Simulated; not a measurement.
Removal energies from the roentgenium ion Rg5+, [Rn] 5f14 6d6, by Delta-SCF beside the eigenvalue of the level emptied. All-electron calculation, scalar-relativistic Kohn-Sham, LDA (Slater exchange, Perdew-Wang correlation), spin-polarised, spherical densities, finite nucleus; Fermi nuclear charge, rms radius of each element as measured or else 0.836 A^(1/3) + 0.57 fm. Program: a radial shooting solver on a logarithmic mesh with Libxc functionals. Open shells are filled with parallel spins first.

6d: final configuration [Rn] 5f14 6d5; Delta-SCF (eV) 68.954; -eigenvalue (eV) 62.360
6p: final configuration [Hg] 5f14 6p5 6d6; Delta-SCF (eV) 125.05; -eigenvalue (eV) 116.97
5f: final configuration [Rn] 5f13 6d6; Delta-SCF (eV) 137.56; -eigenvalue (eV) 126.21
6s: final configuration [Xe] 4f14 5d10 5f14 6s1 6p6 6d6; Delta-SCF (eV) 197.82; -eigenvalue (eV) 188.52

Timing: 5 timed runs behind this needed 0.44 to 0.54 s of wall time each (median 0.48 s), on one thread (processor not recorded).
